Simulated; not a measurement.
Values are calculated unless marked as measured or tabulated.
All-electron atom: Fm78+ in [Ar] 3d4 (the NIST ground configuration). Code: a radial shooting solver on a logarithmic mesh with Libxc functionals. Model: scalar-relativistic Kohn-Sham, LDA (Slater exchange, VWN5 correlation), spin-polarised, spherical densities, finite nucleus; open shells are filled with parallel spins first (spin-orbit coupling, left out, can overturn this in heavy ions); Fermi nuclear charge, rms radius 5.89 fm (estimated from 0.836 A^(1/3) + 0.57 fm).

Radial electron density D(r) = 4 pi r^2 rho(r):

r (bohr),D(r) (e/bohr),spin D(r)
0.001308,46.72,-0.00186
0.001463,52.81,-0.00208
0.001624,58.96,-0.00231
0.001816,66.11,-0.00256
0.002015,73.22,-0.00281
0.002236,80.71,-0.00306
0.002501,89.13,-0.00334
0.002775,97.18,-0.00358
0.003079,105.3,-0.00381
0.003444,113.9,-0.00403
0.003821,121.6,-0.00420
0.004274,129.3,-0.00430
0.004743,135.6,-0.00430
0.005263,140.9,-0.00417
0.005886,145.1,-0.00378
0.006531,147.4,-0.00308
0.007306,148.0,-0.00171
0.008106,146.9,0.000524
0.008995,144.3,0.00430
0.01006,140.2,0.0113
0.01116,135.8,0.0224
0.01239,131.5,0.0409
0.01385,128.0,0.0744
0.01537,126.7,0.126
0.0172,128.5,0.218
0.01908,133.4,0.356
0.02117,141.6,0.572
0.02368,153.4,0.936
0.02628,165.6,1.45
0.02916,177.1,2.21
0.03261,186.0,3.40
0.03618,188.8,4.96
0.04047,184.2,7.24
0.04491,172.8,10.0
0.04983,156.2,13.5
0.05574,135.9,18.0
0.06185,118.8,22.6
0.06917,106.5,27.7
0.07676,102.8,32.1
0.08517,105.6,35.5
0.09526,112.4,37.3
0.1057,117.2,36.8
0.1173,115.9,34.1
0.1312,105.2,29.0
0.1456,87.49,23.0
0.1628,64.02,16.3
0.1807,42.65,10.7
0.2005,25.16,6.28
0.2242,12.28,3.11
0.2488,5.431,1.41
0.2761,2.049,0.551
0.3088,0.5900,0.167
0.3426,0.1521,0.0455
0.3832,0.02788,0.00895
0.4252,0.004524,0.00156

D(r) has 3 maxima, at r = 0.00719, 0.0359, 0.109 bohr, and minima at 0.0154, 0.0768 bohr, inside which lie 1.84, 10.83 electrons.

Run time: the calculation behind this took 0.12 s (wall time) on one thread (processor not recorded).
